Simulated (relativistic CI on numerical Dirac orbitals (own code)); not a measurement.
# Th3+: O4,5 absorption edge

Computed with this model: Dirac-Coulomb-Breit CI, orbitals from a KLI potential per configuration, a model potential for QED, valence Slater integrals scaled by 0.8, multiplet model of core-to-valence dipole absorption; configurations [Rn] 5f → [Xe] 4f14 5d9 5f2 6s2 6p6; 300 K; Lorentzian 1 eV and Gaussian 0.3 eV FWHM. Energies are those of the free ion, without screening or charge transfer. The branching ratio is the share of the lower-energy edge in the whole absorption, uncertain by about 0.02 where the edges overlap. S is read from ⟨S²⟩ = S(S + 1).

Field parameters in Wybourne normalisation; cubic f-shell fields have B⁴₄ = √(5/14) B⁴₀ and B⁶₄ = −√(7/2) B⁶₀. The field is a parameter set, without covalency.

Computed curve for free ion, scaled to 100 at the maximum (points under 2 are left out and the grid is thinned):

```json
{"Energy (eV)": "87.75", "Intensity": "2.2"}
{"Energy (eV)": "88.25", "Intensity": "3.0"}
{"Energy (eV)": "88.75", "Intensity": "5.0"}
{"Energy (eV)": "89.25", "Intensity": "6.8"}
{"Energy (eV)": "89.75", "Intensity": "6.7"}
{"Energy (eV)": "90.25", "Intensity": "9.0"}
{"Energy (eV)": "90.75", "Intensity": "6.4"}
{"Energy (eV)": "91.25", "Intensity": "3.1"}
{"Energy (eV)": "93.25", "Intensity": "2.4"}
{"Energy (eV)": "93.75", "Intensity": "3.7"}
{"Energy (eV)": "94.50", "Intensity": "2.4"}
{"Energy (eV)": "95.00", "Intensity": "2.1"}
{"Energy (eV)": "95.50", "Intensity": "2.1"}
{"Energy (eV)": "96.00", "Intensity": "2.0"}
{"Energy (eV)": "96.50", "Intensity": "2.2"}
{"Energy (eV)": "97.00", "Intensity": "2.6"}
{"Energy (eV)": "97.50", "Intensity": "3.3"}
{"Energy (eV)": "98.00", "Intensity": "4.4"}
{"Energy (eV)": "98.50", "Intensity": "6.3"}
{"Energy (eV)": "99.00", "Intensity": "10.2"}
{"Energy (eV)": "99.50", "Intensity": "19.8"}
{"Energy (eV)": "100.00", "Intensity": "47.8"}
{"Energy (eV)": "100.50", "Intensity": "81.7"}
{"Energy (eV)": "101.00", "Intensity": "43.9"}
{"Energy (eV)": "101.50", "Intensity": "20.7"}
{"Energy (eV)": "102.00", "Intensity": "14.4"}
{"Energy (eV)": "102.50", "Intensity": "14.6"}
{"Energy (eV)": "103.00", "Intensity": "21.0"}
{"Energy (eV)": "103.50", "Intensity": "42.3"}
{"Energy (eV)": "104.00", "Intensity": "77.8"}
{"Energy (eV)": "104.75", "Intensity": "100.0"}
{"Energy (eV)": "105.25", "Intensity": "72.8"}
{"Energy (eV)": "105.75", "Intensity": "30.4"}
{"Energy (eV)": "106.25", "Intensity": "15.0"}
{"Energy (eV)": "106.75", "Intensity": "8.9"}
{"Energy (eV)": "107.25", "Intensity": "5.9"}
{"Energy (eV)": "107.75", "Intensity": "4.2"}
{"Energy (eV)": "108.25", "Intensity": "3.2"}
{"Energy (eV)": "108.75", "Intensity": "2.5"}
{"Energy (eV)": "109.25", "Intensity": "2.0"}
```

The ground state has S = 0.50, and the centroid lies at 102.11 eV.
